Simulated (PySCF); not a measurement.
## Property card for MePhSiClSeBu, `CCCC[Se][Si@](C)(Cl)c1ccccc1`

MePhSiClSeBu, C11H17ClSeSi.
Geometry (PBE0-D3(BJ)/def2-SVP, Å), atoms numbered from 1 in this order:
```
atom  x, y, z in Å
C1     2.1088    1.9192   -0.7802
C2     2.3643    0.5827   -0.1040
C3     2.0654   -0.6002   -1.0108
C4     2.1875   -1.9661   -0.3624
Se5    0.9888   -2.3118    1.1721
Si6   -0.9939   -1.9235    0.1369
C7    -2.3268   -2.7274    1.1638
Cl8   -0.9751   -2.8052   -1.7588
C9    -1.3214   -0.0941   -0.1211
C10   -1.0953    0.7923    0.9435
C11   -1.3636    2.1527    0.8105
C12   -1.8576    2.6496   -0.3956
C13   -2.0837    1.7828   -1.4639
C14   -1.8191    0.4208   -1.3262
H15    2.3363    2.7617   -0.1098
H16    2.7244    2.0390   -1.6867
H17    1.0522    2.0096   -1.0791
H18    3.4117    0.5209    0.2419
H19    1.7411    0.5016    0.8020
H20    2.7548   -0.5853   -1.8754
H21    1.0568   -0.4879   -1.4432
H22    1.9910   -2.7685   -1.0863
H23    3.1916   -2.1250    0.0604
H24   -3.3109   -2.5428    0.7068
H25   -2.3321   -2.2983    2.1780
H26   -2.1624   -3.8120    1.2389
H27   -0.6848    0.4155    1.8856
H28   -1.1769    2.8298    1.6476
H29   -2.0613    3.7177   -0.5046
H30   -2.4662    2.1695   -2.4117
H31   -1.9899   -0.2524   -2.1705
```

Some functional groups and rings: benzene ring, C–Si bond and selenium bound to carbon.

From PBE0-D3(BJ)/def2-SVP geometry optimisation, gas phase (PySCF):

```
Point group                  : C1
Rotational constants A, B, C : 0.508, 0.360, 0.288 GHz
```

**CAM-B3LYP/def2-SVPD ground state and vertical TDDFT (core frozen in the response) (PySCF)**

```
Dipole moment                                                     : 1.84 D
HOMO energy                                                       : -7.81 eV
LUMO energy                                                       : 0.07 eV
HOMO–LUMO gap                                                     : 7.88 eV
Lowest singlet excitation                                         : 4.82 eV (257 nm, f = 0.007)
Strongest line among the 10 lowest singlet transitions            : S8 at 6.67 eV (186 nm, f = 0.285)
Lowest triplet excitation (Tamm–Dancoff)                          : 3.99 eV
Static isotropic polarisability                                   : 191.1 au
Electronic spatial extent ⟨r²⟩ about the centre of nuclear charge : 4244 bohr²
```

From KT3/pcSseg-1 ground state and GIAO shieldings, non-relativistic (PySCF):

```
13C chemical shifts (computed TMS as zero) by class         : 131.3 (C9), 127.7 (C10/C14), 123.9 (C12), 122.1 (C11/C13), 35.3 (C4), 35.0 (C3), 24.8 (C2), 15.6 (C1), 7.1 (C7) ppm
1H chemical shifts (computed TMS as zero) by class          : 7.69 (H27/H31), 7.22 (H28/H30), 7.18 (H29), 3.40 (H22), 2.17 (H23), 1.56 (H19), 1.21 (H20), 0.99 (H21), 0.71 (H24/H25/H26), 0.66 (H18), -0.15 (H15/H16/H17) ppm
Isotropic shieldings of nuclei other than C and H, by class : 325 (Si6), 925 (Cl8), 1840 (Se5) ppm
```

Monoisotopic mass (most abundant isotopes): 291.9953 u.

With B = h/(8π²I), that is 505.379 GHz u Å² over I, the principal moments of inertia are 994.9, 1402.7 and 1754.3 u Å² (most abundant isotopes). The 10 singlets span 4.82 to 6.78 eV, and their oscillator strengths add up to 0.78. The principal polarisabilities are 173.5, 183.7 and 216.1 au; their mean is the isotropic value. S1 lies 3.06 eV below the HOMO–LUMO gap; its leading configuration is HOMO→LUMO, weight 0.51, beside HOMO→LUMO+2, weight 0.34. The largest Löwdin shares of the HOMO are 0.70 on Se5, 0.08 on C4 and 0.06 on Si6. The polarisability is 28.32 Å³ as a volume (1 au = 0.148185 Å³), or 1.29 au for each of the 148 electrons.

The calculation is non-relativistic and has no spin–orbit coupling, an omission that weighs most on selenium. Atoms bound to Se lack the heavy atom's spin–orbit term in their shielding, so their NMR values are less reliable. NMR classes are plain means over equivalent atoms (diastereotopic ones count apart unless rotation or inversion swaps them), as if these changed places fast; in this geometry the members of some classes differ.

One conformer stands for the species.

Wall time of the runs with 31 atoms in the input: KT3/pcSseg-1 NMR shielding, 2.8 min; TDDFT CAM-B3LYP/def2-SVPD, 5.3 min; PBE0-D3(BJ)/def2-SVP geometry optimisation, 8.1 min. They ran on 2 threads of Intel Xeon Platinum 8259CL. This isn't a like-for-like benchmark. The hosts were shared, so the times are rough.
